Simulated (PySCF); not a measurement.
No(88+) (nobelium, charge +88): Hartree-Fock from Schrödinger to Dirac-Coulomb-Breit

Occupied: 1s1/2, 2s1/2, 2p1/2, 2p3/2, 3s1/2, 3p1/2. Hartree-Fock calculated with PySCF 2.14 in an even-tempered Gaussian basis (16 s from 18 bohr⁻², ratio 2.7; 14 p from 21 bohr⁻², ratio 2.7), Gaussian nucleus throughout. NR is non-relativistic, sf-X2C the spin-free one-electron X2C Hamiltonian, X2C adds the bare one-electron spin-orbit term, X2C-SNSO screens it by Boettger's factors, DC is four-component Dirac-Coulomb, and the Gaunt and Breit terms are added at first order (total energies over the DC spinors, levels after relaxing the spinors in that mean field). QED terms are absent. Levels marked empty are virtual spinors of this ion; the basis has s and p functions only, so 3d, which can lie below the n = 4 levels, is absent.

```csv
Hamiltonian,E (hartree),E − E(DC) (hartree),CPU seconds
X2C,-25516.4096,13.6893,0.34
X2C-SNSO,-25506.9221,23.1769,0.34
DC,-25530.0989,0.0000,17
DC+Gaunt,-25482.6465,47.4524,29
DC+Breit,-25486.6481,43.4508,80
```

| level (eV) | X2C | X2C-SNSO | DC | DC+Gaunt | DC+Breit |
| --- | --- | --- | --- | --- | --- |
| 1s1/2 | -159228.5 | -159236.6 | -159517.2 | -158775.1 | -158822.4 |
| 2s1/2 | -38133.0 | -38135.7 | -38187.1 | -38092.5 | -38101.2 |
| 2p1/2 | -37427.8 | -37283.3 | -37338.1 | -37181.6 | -37194.3 |
| 2p3/2 | -30615.4 | -30645.5 | -30674.4 | -30588.7 | -30601.3 |
| 3s1/2 | -15254.3 | -15255.2 | -15267.8 | -15243.4 | -15246.4 |
| 3p1/2 | -15006.3 | -14968.4 | -14983.4 | -14942.9 | -14947.3 |
| 3p3/2 (empty) | -12969.1 | -12977.7 | -12984.3 | -12962.3 | -12966.7 |
| 4s1/2 (empty) | -7914.3 | -7914.6 | -7919.1 | -7910.1 | -7911.4 |

```tsv
interval (eV)	X2C	X2C-SNSO	DC	DC+Gaunt	DC+Breit
2p3/2 − 2p1/2	6812	6638	6664	6593	6593
```

Weight of the small component: 1s1/2 0.163, 2s1/2 0.0399, 2p1/2 0.0400, 2p3/2 0.0325, 3s1/2 0.0156, 3p1/2 0.0155, 3p3/2 0.0134, 4s1/2 0.00753.

Koopmans' value for the highest occupied level at DC+Breit: 14947.3 eV, against an ionisation energy of 15000 ± 300 eV (theoretical estimate listed by NIST; NIST Atomic Spectra Database, ionization energies); the former lacks relaxation, correlation, QED and recoil.

The whole ladder took 130 s of wall time on 1 thread of Neoverse-N1 (shared host), launched as `OMP_NUM_THREADS=1 python relrun2.py TASK.json OUT` (a driver that calls PySCF for each Hamiltonian).

Dirac-Coulomb iterations, started from the X2C spinors:

```
with_ssss True, with_gaunt False, with_breit False
light speed = 137.03599967994
init E= -25179.9105391481
cycle= 1 E= -25530.0843721664  delta_E= -350  |g|= 10.3  |ddm|= 0.382
cycle= 2 E= -25530.0989349261  delta_E= -0.0146  |g|= 0.142  |ddm|= 0.0223
cycle= 3 E= -25530.0989455845  delta_E= -1.07e-05  |g|= 0.00321  |ddm|= 0.000907
cycle= 4 E= -25530.0989455908  delta_E= -6.33e-09  |g|= 2.38e-05  |ddm|= 1.81e-05
```
